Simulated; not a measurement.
Basis sets compared for C₆H₉Br₃MnN₃⁻ (relaxed from a model of mer-[MnBr3(NCMe)3]-, whose bonding it doesn't keep). Total charge -1; sextet. Geometry PBE-D4/def2-SVP. The program on 2 threads of AMD EPYC 7R13 on a shared host and a share (18 GiB) of an NVIDIA H100 80GB HBM3; times are rough, and most runs start from earlier orbitals.

```tsv
atom	x (Å)	y (Å)	z (Å)
Mn1	-0.9356	1.0221	-0.8138
Br2	-1.2191	-0.7068	0.9733
Br3	0.4421	0.5241	-2.7650
Br4	-0.7114	3.2458	0.2629
N5	1.7593	-5.0604	-1.5723
C6	1.6803	-3.9401	-1.2344
C7	1.5849	-2.5515	-0.8138
H8	0.7258	-2.3967	-0.1254
H9	1.4174	-1.8764	-1.6812
H10	2.5145	-2.2394	-0.2955
N11	-3.1872	1.1798	-1.3682
C12	-3.6335	1.4371	-0.3124
C13	-4.0346	1.7576	1.0422
H14	-3.4074	2.6180	1.3652
H15	-3.7832	0.8869	1.6842
H16	-5.1128	2.0034	1.1110
N17	4.4273	-0.4290	1.2146
C18	3.4623	0.1918	0.9709
C19	2.2544	0.9365	0.6568
H20	1.3656	0.4551	1.1204
H21	2.0840	0.9615	-0.4418
H22	2.3069	1.9807	1.0221
```

Single mean-field runs in def2-TZVP are fitted with def2-universal-jkfit. In the sextet geometry the species has come apart into loosely held pieces.

| level | functions | energy (Eh) | HOMO (eV) | LUMO (eV) | wall time |
| --- | --- | --- | --- | --- | --- |
| PBE-D4/def2-SVP | 298 | -9268.8033 | -1.84 | 0.38 | 16 s |
| PBE0-D4/def2-SVP | 298 | -9269.1321 | -3.58 | 1.63 | 23 s |

(1) Estimate the rows for PBE-D4/def2-TZVP, PBE0-D4/def2-TZVP (with forces).

Answers

(1) 
| level | functions | energy (Eh) | HOMO (eV) | LUMO (eV) | wall time |
| --- | --- | --- | --- | --- | --- |
| PBE-D4/def2-TZVP | 522 | -9270.3525 | -2.20 | 0.04 | 7.5 s |
| PBE0-D4/def2-TZVP (with forces) | 522 | -9270.6665 | -3.84 | 1.43 | 11 s |
